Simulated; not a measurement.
Species: Nb4+. Configuration: [Kr] 4d(up 1, down 0) (the NIST ground configuration).

Method: scalar-relativistic Kohn-Sham, r2SCAN, spin-polarised, spherical densities, finite nucleus; meta-GGA in the generalised Kohn-Sham scheme; Fermi nuclear charge, rms radius 4.324 fm; computed with a radial shooting solver on a logarithmic mesh with Libxc functionals.

Energy parts (eV):
| part | energy |
|---|---|
| total | -103869.884 |
| kinetic | 106955.318 |
| electron-nucleus | -248509.082 |
| Hartree | 40888.999 |
| exchange-correlation | -3205.120 |

Orbitals (lengths in bohr, moments of r in powers of bohr):
orbital  occ.  eigenvalue (eV)      <r^4>      <r>     <r^2>
1s up       1        -18897.59  8.006e-06  0.03610  0.001758
1s down     1        -18897.60  8.006e-06  0.03610  0.001758
2s up       1        -2696.044   0.001493   0.1579   0.02941
2s down     1        -2695.846   0.001492   0.1579   0.02941
2p up       3        -2409.891   0.001073   0.1377   0.02319
2p down     3        -2409.751   0.001073   0.1377   0.02319
3s up       1        -494.1741    0.07784   0.4420    0.2239
3s down     1        -494.1052    0.07783   0.4420    0.2239
3p up       3        -399.6951    0.08705   0.4449    0.2305
3p down     3        -399.6057    0.08700   0.4449    0.2305
3d up       5        -245.8373    0.09976   0.4326    0.2256
3d down     5        -245.6690    0.09955   0.4326    0.2255
4s up       1        -105.5528      3.204    1.141     1.469
4s down     1        -104.5715      3.174    1.138     1.461
4p up       3         -80.1841      4.871    1.254     1.786
4p down     3         -79.0540      4.792    1.248     1.771
4d up       1         -43.5182      14.36    1.596     2.950
4d down     0         -41.9303      13.82    1.576     2.881

The highest occupied level is 4d up at -43.518 eV. Spin moment in Bohr magnetons: 1.

Timing: the calculation behind this took 0.22 s (wall time) on one thread (processor not recorded).
